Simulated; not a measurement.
# A family of molecules: the dipole moment

One atom is swapped for its congeners: C4H10O `CCOCC`; C3H10OSi `CCO[SiH2]C`; C3H10OSn `CC[O][SnH2][CH3]`. The Ge member is missing. All are singlets with charge 0.

Shapes, held fixed at every level: PBE0-D4/def2-TZVP. Flexible molecules stand in one conformer, not always the lowest. Programs: an electronic-structure code. Values in D.

| level | C4H10O | C3H10OSi | C3H10OSn |
| --- | --- | --- | --- |
| PBE-D4/def2-TZVPP | 1.07 | 0.30 | 1.24 |
| r2SCAN-D4/def2-TZVPP | 1.11 | 0.34 | 1.28 |
| B3LYP-D4/def2-TZVPP | 1.17 | 0.41 | 1.33 |
| wB97M-V/def2-TZVPP | 1.18 | 0.41 | 1.39 |

At wB97M-V/def2-TZVPP the dipole moment isn't monotonic: it is largest for Sn and smallest for Si (1.39 and 0.41 D). Every level shows the same order. For atoms past krypton def2 sets carry core potentials with scalar relativity. Magnitudes only: a dipole under 1 D may point either way.

Cost: 12 timed runs behind this (inputs of 15 atoms) took 1.6 to 24 s of wall time each (median 7.8 s), on 2 to 4 threads of AMD EPYC 7R13 or Intel Xeon 6975P-C, plus one NVIDIA H100 GPU for 8 of the runs. The hosts and some GPUs were shared with other jobs. The program was a development build.
